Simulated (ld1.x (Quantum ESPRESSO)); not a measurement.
**Scattering properties, TM potential for nickel**

- Element: Ni
- Generator: ld1.x (Quantum ESPRESSO) 7.5
- Type: norm-conserving Troullier–Martins (Kleinman–Bylander form)
- Functional: PBE
- Relativity: scalar-relativistic
- Frozen core: [Ar]
- Valence charge: 10
- Reference configuration: 3d8 4s2 4p0
- Partial waves: 4s (bound): rc 2.10 bohr; 4p (bound, empty): rc 2.90 bohr; 3d (bound): rc 0.85 bohr
- Local potential: the d channel
- Core correction: none

The phase is arctan(r·u′/u) with u = r·R(r), unwrapped; energies in Ry, scanned from -3 to 5 Ry. A pole is an energy at which the radial function vanishes at the test radius. The pseudo phase is shifted by a multiple of π to meet the all-electron one at the reference energy, and phase errors are pseudo minus all-electron; the curves can meet again beyond the range given. Levels narrower than the energy grid can be missing from the lists of poles.

```csv
channel,radius (bohr),reference energy (Ry),"poles, all-electron","poles, pseudo",unbroken range about the reference energy with phases within 0.05 rad,phase error 1 Ry above the reference energy (rad)
s,3.15,-0.41,0.30,"0.28, 1.51",below 0.9,-0.019
p,3.15,-0.09,1.10,"1.06, 4.57",below 2.0,-0.007
d,3.15,-0.65,"-0.62, 2.56","-0.62, 2.57",below 4.5,+0.001
```

Note: ghost states, extra bound levels that the all-electron valence spectrum of the same l lacks: s at -569.4 eV, p at -238.8 eV. A true bound ghost makes a file unfit for plane-wave use.

Phases in the s channel:

```tsv
E (Ry)	all-electron	pseudo
-3.00	1.366	1.365
-2.52	1.340	1.340
-2.04	1.301	1.301
-1.56	1.232	1.231
-1.08	1.059	1.057
-0.60	0.058	0.055
-0.12	-1.352	-1.354
0.36	-1.589	-1.599
0.84	-1.702	-1.748
1.32	-1.814	-4.102
1.80	-2.010	-4.876
2.28	-2.661	-5.097
2.76	-4.011	-5.762
3.24	-4.417	-7.171
3.72	-4.554	-7.563
4.20	-4.625	-7.694
4.68	-4.671	-7.762
```

Run time: the run behind this needed 2 s of wall time on one thread (processor not recorded).
